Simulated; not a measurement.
Reactions of `O[CH2][Al]([F])[Cl]`.

Calculated with an electronic-structure code (gas phase, PBE0-D4/def2-TZVP geometries, no zero-point term in ΔE). CCSD(T)/CBS is the MP2 limit (def2-TZVPP, def2-QZVPP) plus CCSD(T) − MP2 in def2-TZVPP, frozen cores. This one scheme is used for every species. Functionals use def2-TZVPP. Elements past krypton have def2 core potentials. For As, Ga, In, Se outer-core shells are correlated without core-valence functions, which leaves a few kJ/mol of doubt a bond. Scalar relativity is left out up to krypton. One conformer a species, not always the lowest. Close contacts that the SMILES don't draw, and that count in the energies: O···B 1.76 Å in `BC(C)CO`.

```csv
reaction,CCSD(T)/CBS(def2) (kcal/mol)
`O[CH2][Al]([F])[Cl]` + `CC(C)CCl` → `[F][Al]([Cl])[Cl]` + `CC(C)CCO`,-47.7
`O[CH2][Al]([F])[Cl]` + `CO[AsH2]` → `C[O][Al]([F])[Cl]` + `OC[AsH2]`,-33.0
`O[CH2][Al]([F])[Cl]` + `FC(F)(F)C1=CC(C(F)(F)F)=[O+][In-]([F])([F])[O]1` → `FC(F)(F)C1=CC(C(F)(F)F)=[O+][Al-]([F])([Cl])[O]1` + `O[CH2][In]([F])[F]`,?
`O[CH2][Al]([F])[Cl]` + `BC(C)[SeH]` → `[F][Al]([Cl])[SeH]` + `BC(C)CO`,-37.2
`O[CH2][Al]([F])[Cl]` + `C[SiH2]SCF` → `[CH3][Al]([F])[CH2]O` + `FCS[SiH2]Cl`,?
`O[CH2][Al]([F])[Cl]` + CH₃SH → `C[S][Al]([F])[Cl]` + CH₃OH,-30.0
`O[CH2][Al]([F])[Cl]` + `C=CCF` → `C=C[CH2][Al]([F])[Cl]` + `OCF`,-15.9
`O[CH2][Al]([F])[Cl]` + `CSBCl` → `C[S][Al]([F])[Cl]` + `OCBCl`,?
`O[CH2][Al]([F])[Cl]` + `F[CH]([SiH3])[GaH2]` → `F[CH]([SiH3])[Al]([F])[Cl]` + `O[CH2][GaH2]`,2.1
`O[CH2][Al]([F])[Cl]` + `[OH][Zn-]1[O]C(C(F)(F)F)=CC(C(F)(F)F)=[O+]1` → `O[CH2][Al]([OH])[Cl]` + `[F][Zn-]1[O]C(C(F)(F)F)=CC(C(F)(F)F)=[O+]1`,2.3
```

Fill in the missing values. (Best estimate.)

Computed: `O[CH2][Al]([F])[Cl]` + `FC(F)(F)C1=CC(C(F)(F)F)=[O+][In-]([F])([F])[O]1` → `FC(F)(F)C1=CC(C(F)(F)F)=[O+][Al-]([F])([Cl])[O]1` + `O[CH2][In]([F])[F]`: -30.9 kcal/mol; `O[CH2][Al]([F])[Cl]` + `C[SiH2]SCF` → `[CH3][Al]([F])[CH2]O` + `FCS[SiH2]Cl`: +17.1 kcal/mol; `O[CH2][Al]([F])[Cl]` + `CSBCl` → `C[S][Al]([F])[Cl]` + `OCBCl`: -10.4 kcal/mol.

Largest T1 diagnostic: 0.016, for `FC(F)(F)C1=CC(C(F)(F)F)=[O+][In-]([F])([F])[O]1`.

Wall times of runs on species here (4 to 18 atoms): PBE0-D4/def2-TZVPP single point (30 runs), 0.35 to 15 s each on 2 to 11 threads, plus one NVIDIA H100 GPU for 5 of the runs; PBE0-D4/def2-TZVP vibrational analysis (20 runs), 7.5 s to 5 min each on 2 to 11 threads, plus one NVIDIA H100 GPU for 2 of the runs. They ran on various AMD EPYC, Arm Neoverse and Intel Xeon processors (where recorded). Some hosts and some GPUs were shared, and the program was a development build.
